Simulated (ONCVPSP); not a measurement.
Cutoff test, Md (Z = 101), ONCV

- Element: Md
- Generator: ONCVPSP 4.0.1
- Type: optimised norm-conserving Vanderbilt (ONCV)
- Functional: PBE
- Relativity: fully relativistic
- Frozen core: [Xe] 4f14 5d10
- Valence charge: 23
- Reference configuration: 5f13 6s2 6p6 6d0.5 7s1.5
- Partial waves: 6s+7s: rc 2.20 bohr, ncon 4, nbas 7, qcut 6.2 1/bohr, 2 projectors; 6p: rc 2.35 bohr, ncon 5, nbas 9, qcut 6.2 1/bohr, 2 projectors, debl 2.3 Ha; 6d: rc 3.90 bohr, ncon 4, nbas 8, qcut 3.6 1/bohr, 2 projectors, debl 3.4 Ha; 5f: rc 0.90 bohr, ncon 4, nbas 7, qcut 13.7 1/bohr, 2 projectors, debl 0.5 Ha
- Local potential: polynomial inside 0.65 bohr (lpopt 5, dvloc0 2 Ha)
- Core correction: Teter function, fcfact 4, rcfact 1.55

Open shells are filled in proportion to 2j + 1.

**Question.** For each optimised wave give the share of its norm inside rc, the residual kinetic energy above qcut (Ha) and the cutoffs (Ha) for errors of 10, 1, 0.1 and 0.01 mHa per electron.

**Answer.**

```json
{"wave": "6s", "norm inside rc": "0.980", "residual KE": "3.2e-07", "10 mHa": "8.3", "1 mHa": "12.0", "0.1 mHa": "14.5", "0.01 mHa": "16.4"}
{"wave": "7s", "norm inside rc": "0.086", "residual KE": "8.7e-07", "10 mHa": "4.5", "1 mHa": "11.3", "0.1 mHa": "14.5", "0.01 mHa": "16.9"}
{"wave": "6p j=3/2", "norm inside rc": "0.875", "residual KE": "3.5e-06", "10 mHa": "7.5", "1 mHa": "12.9", "0.1 mHa": "15.8", "0.01 mHa": "18.0"}
{"wave": "p projector 2 j=3/2", "norm inside rc": "0.158", "residual KE": "1.2e-05", "10 mHa": "8.1", "1 mHa": "13.8", "0.1 mHa": "16.8", "0.01 mHa": "20.4"}
{"wave": "6p j=1/2", "norm inside rc": "0.964", "residual KE": "1.5e-06", "10 mHa": "6.9", "1 mHa": "8.7", "0.1 mHa": "11.6", "0.01 mHa": "16.5"}
{"wave": "p projector 2 j=1/2", "norm inside rc": "0.219", "residual KE": "1.1e-05", "10 mHa": "6.6", "1 mHa": "9.6", "0.1 mHa": "16.1", "0.01 mHa": "20.4"}
{"wave": "6d j=5/2", "norm inside rc": "0.452", "residual KE": "1.8e-06", "10 mHa": "2.9", "1 mHa": "4.2", "0.1 mHa": "5.0", "0.01 mHa": "5.8"}
{"wave": "d projector 2 j=5/2", "norm inside rc": "0.198", "residual KE": "7.8e-04", "10 mHa": "5.6", "1 mHa": "7.1", "0.1 mHa": "18.6", "0.01 mHa": "23.0"}
{"wave": "6d j=3/2", "norm inside rc": "0.589", "residual KE": "3.1e-06", "10 mHa": "3.3", "1 mHa": "4.5", "0.1 mHa": "5.3", "0.01 mHa": "6.1"}
{"wave": "d projector 2 j=3/2", "norm inside rc": "0.202", "residual KE": "1.5e-03", "10 mHa": "5.8", "1 mHa": "7.7", "0.1 mHa": "19.3", "0.01 mHa": "24.6"}
{"wave": "5f j=7/2", "norm inside rc": "0.407", "residual KE": "1.1e-03", "10 mHa": "76.5", "1 mHa": "94.8", "0.1 mHa": "223.2", "0.01 mHa": "263.7"}
{"wave": "f projector 2 j=7/2", "norm inside rc": "0.009", "residual KE": "2.5e-05", "10 mHa": "42.6", "1 mHa": "65.6", "0.1 mHa": "84.2", "0.01 mHa": "100.5"}
{"wave": "5f j=5/2", "norm inside rc": "0.436", "residual KE": "1.3e-03", "10 mHa": "78.3", "1 mHa": "96.8", "0.1 mHa": "227.3", "0.01 mHa": "265.0"}
{"wave": "f projector 2 j=5/2", "norm inside rc": "0.007", "residual KE": "2.4e-05", "10 mHa": "41.7", "1 mHa": "65.1", "0.1 mHa": "83.9", "0.01 mHa": "100.0"}
```

The occupied waves need 97 Ha and 227 Ha for 1 and 0.1 mHa. Rows with under 1 % of the norm inside rc give no meaningful cutoff. Note: ghosts flagged at negative energy: s at -1040.8 eV, s at -53.4 eV, p3/2 at -656.8 eV, d5/2 at -360.8 eV, p1/2 at -523.0 eV and 1 more; GHOST(+) flagged for d5/2 at 119.7 eV, p3/2 at 133.5 eV. A true bound ghost makes a file unfit for plane-wave use. 3 of 4 tests not solved or not reliable.

The ONCVPSP run behind this took 13 s (wall time) on one thread (processor not recorded).
